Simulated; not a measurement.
Geometry optimisation of diborane mono OMe (CH8B2O).

```yaml
crystal:
  periodic: [false, false, false]
  atoms:
    - {symbol: B, position_ang: [0.957600, 0.254710, 0.402300]}
    - {symbol: O, position_ang: [0.547010, 1.063740, -0.604540]}
    - {symbol: C, position_ang: [-0.674360, 0.965380, -1.307230]}
    - {symbol: H, position_ang: [2.008770, 0.473990, 0.883980]}
    - {symbol: H, position_ang: [-0.008020, 0.036730, 1.424190]}
    - {symbol: B, position_ang: [-0.025460, -1.192780, 1.049890]}
    - {symbol: H, position_ang: [-1.089140, -1.450150, 0.597900]}
    - {symbol: H, position_ang: [0.419660, -1.840640, 1.934070]}
    - {symbol: H, position_ang: [0.845860, -1.152670, 0.113800]}
    - {symbol: H, position_ang: [-0.786010, -0.026840, -1.760420]}
    - {symbol: H, position_ang: [-1.524900, 1.146480, -0.638680]}
    - {symbol: H, position_ang: [-0.671010, 1.722040, -2.095260]}
basis:
  gaussian: {orbitals: def2-SVP}
hamiltonian: {xc: r2scan, dispersion: d4}
scf: {omitted_lower_state_checks: [starts]}
output: {orbitals: {seedname: orbitals}}
relax: {f_tol: 0.02, max_steps: 100}
```

```sh
$ dft run in.yaml --threads 4 --pin off --events-out ev --progress --plain --max-ram 3916MiB
```

Output, abridged:

```
Functional definition: r2SCAN
mean field -4561.10980093 eV, -167.6176935531 hartree, gradient 5.2e-5 eV, S^2 0.000000; 0 other end points of the search recorded, 0 dependent functions left out
relax step   1: F+E_penalty+E_count = -4561.15414728 eV  Δ(F+E_penalty+E_count) = +0.000e0 eV  max|allowed force component| = 9.726e-1 eV/Å  Δτ_max = 0.0000 Å  (24 SCF iters, accepted)
mean field -4561.16172447 eV, -167.6196017078 hartree, gradient 2.6e-5 eV, S^2 0.000000; 0 other end points of the search recorded, 0 dependent functions left out
relax step   2: F+E_penalty+E_count = -4561.20612456 eV  Δ(F+E_penalty+E_count) = -5.198e-2 eV  max|allowed force component| = 3.812e-1 eV/Å  Δτ_max = 0.0708 Å  (28 SCF iters, accepted)
mean field -4561.16981886 eV, -167.6198991710 hartree, gradient 2.4e-5 eV, S^2 0.000000; 0 other end points of the search recorded, 0 dependent functions left out
relax step   3: F+E_penalty+E_count = -4561.21425894 eV  Δ(F+E_penalty+E_count) = -8.134e-3 eV  max|allowed force component| = 1.768e-1 eV/Å  Δτ_max = 0.0341 Å  (28 SCF iters, accepted)
mean field -4561.17013897 eV, -167.6199109349 hartree, gradient 2.4e-5 eV, S^2 0.000000; 0 other end points of the search recorded, 0 dependent functions left out
relax step   4: F+E_penalty+E_count = -4561.21466368 eV  Δ(F+E_penalty+E_count) = -4.047e-4 eV  max|allowed force component| = 2.199e-1 eV/Å  Δτ_max = 0.0480 Å  (28 SCF iters, accepted)
mean field -4561.17173937 eV, -167.6199697487 hartree, gradient 2.3e-5 eV, S^2 0.000000; 0 other end points of the search recorded, 0 dependent functions left out
relax step   5: F+E_penalty+E_count = -4561.21621317 eV  Δ(F+E_penalty+E_count) = -1.549e-3 eV  max|allowed force component| = 6.727e-3 eV/Å  Δτ_max = 0.0260 Å  (29 SCF iters, accepted)
mean field -4561.17173937 eV, -167.6199697487 hartree, gradient 2.3e-5 eV, S^2 0.000000; 0 other end points of the search recorded, 0 dependent functions left out
Total energy: -4561.21622356 eV, -167.6216045125 hartree
Atom 0 at     0.957369     0.236265     0.401687 Å, force     0.003363     0.005074    -0.001479 eV/Å
Atom 1 at     0.572976     1.065253    -0.605673 Å, force     0.005485     0.002171     0.000219 eV/Å
Atom 2 at    -0.661961     0.927246    -1.276171 Å, force    -0.005424     0.001699    -0.005235 eV/Å
Atom 3 at     2.028014     0.426126     0.919477 Å, force     0.000573    -0.001529     0.000520 eV/Å
Atom 4 at    -0.007412     0.088296     1.409630 Å, force    -0.000473    -0.005192    -0.000572 eV/Å
Atom 5 at    -0.044659    -1.139302     1.013998 Å, force    -0.003643    -0.003004     0.001853 eV/Å
Atom 6 at    -1.122804    -1.372085     0.531762 Å, force    -0.003914     0.000268    -0.002462 eV/Å
Atom 7 at     0.411977    -1.797954     1.911032 Å, force     0.006727     0.003428     0.001651 eV/Å
Atom 8 at     0.848605    -1.125754     0.082952 Å, force    -0.002905    -0.000582     0.003624 eV/Å
Atom 9 at    -0.748325    -0.060938    -1.760985 Å, force    -0.002933    -0.001804     0.001991 eV/Å
Atom 10 at    -1.511725     1.044442    -0.580964 Å, force    -0.001277    -0.005708    -0.000315 eV/Å
Atom 11 at    -0.722055     1.708395    -2.046746 Å, force     0.004421     0.005180     0.000206 eV/Å
Dipole moment:    -0.223655     0.064499    -0.203357 e Å
Checks for a lower state left out: starts
```

Run time 6 s (4 threads of Intel Xeon Platinum 8559C on a shared host).
